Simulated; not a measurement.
CH6AlNO2Si, SMILES `N[SiH]1C[O][Al]1[OH]`. The species carries charge 0 and has multiplicity 1.

```xyz
12

N     0.130   -0.217   -2.230
Si    0.641    0.085   -0.623
C    -0.208    1.435    0.472
O    -0.600    0.752    1.674
Al   -0.245   -0.912    1.390
O    -0.631   -2.152    2.470
H     0.629    0.146   -3.023
H    -0.799   -0.519   -2.467
H     2.108    0.332   -0.720
H     0.476    2.254    0.726
H    -1.086    1.871   -0.020
H    -0.416   -3.075    2.352
```

(1) List the harmonic frequencies (cm⁻¹, unscaled) at PBE0-D4/def2-TZVP. (Estimate.)

(2) Is this a minimum?

(3) Give the ideal-gas thermochemistry at 298.15 K and 1 bar (rigid rotor, harmonic oscillator; point group C1, symmetry number 1).

(4) Rotational constants (cm⁻¹)?

## Answers

(1) Computed: 96, 104, 158, 196, 231, 266, 272, 290, 349, 400, 559, 599, 669, 686, 724, 819, 874, 903, 936, 999, 1208, 1242, 1465, 1579, 2189, 3016, 3066, 3624, 3723, 3977.

(2) Yes, all 30 modes are real.

(3) Zero-point energy 210.7 kJ/mol; H(298) − E = 236.9 kJ/mol; entropy 383.0 J/(mol·K), of which translation 168.5, rotation 118.0, vibration 96.5; G(298) − E = 122.7 kJ/mol. Modes under 100 cm⁻¹ are hindered rotations or soft bends, so the harmonic entropy is rough.

(4) 0.1355, 0.04976, 0.03912.

Wall times of runs on this molecule (12 atoms): PBE0-D4/def2-TZVP relaxation, 57 s; PBE0-D4/def2-TZVP vibrational analysis, 5 min. They ran on 4 threads of Arm Neoverse V1. The hosts were shared, and the program was a development build.
